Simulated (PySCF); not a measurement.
Cu(NCMe)(SiH3), C2H6CuNSi (singlet state).
Cartesian coordinates in Å at the PBE0-D3(BJ)/def2-SVP level; atoms count from 1:
```
atom  x, y, z in Å
Cu1    0.0571   -0.0178   -1.1910
N2     0.0623   -0.0129    0.7213
C3     0.0334   -0.0122    1.8757
C4    -0.0045   -0.0089    3.3222
H5     0.2415    0.9936    3.7008
H6     0.7236   -0.7310    3.7183
H7    -1.0100   -0.2865    3.6700
Si8    0.0105   -0.0072   -3.4686
H9     1.3128    0.3672   -4.1342
H10   -0.9825    0.9566   -4.0732
H11   -0.3461   -1.3265   -4.1103
```

Method: PBE0-D3(BJ)/def2-SVP geometry optimisation, gas phase (PySCF).

Task: Which atoms are bound to Cu1, and at what distances?

Result: 2 atoms: N2 1.912 Å, Si8 2.278 Å. The nearest atom not counted as bound is C3, at 3.07 Å.

Task: What is the shape at Cu1?

Result: Linear: angle 178.9°.

Task: What are the other bond lengths?

Result: N2–C3 1.155 Å; C3–C4 1.447 Å; C4–H5, C4–H6, C4–H7 1.099 Å; Si8–H9, Si8–H10, Si8–H11 1.510 Å.

Task: Give some angles away from the centre.

Result: Cu1–N2–C3 178.4°, N2–C3–C4 179.9°.

Charge 0, singlet. No frequency check.

The PBE0-D3(BJ)/def2-SVP geometry optimisation behind this (11 atoms in its input) needed 45 s on one thread of Arm Neoverse V1, with a peak memory of 0.49 GiB. The host was shared with other jobs, which can slow a run.
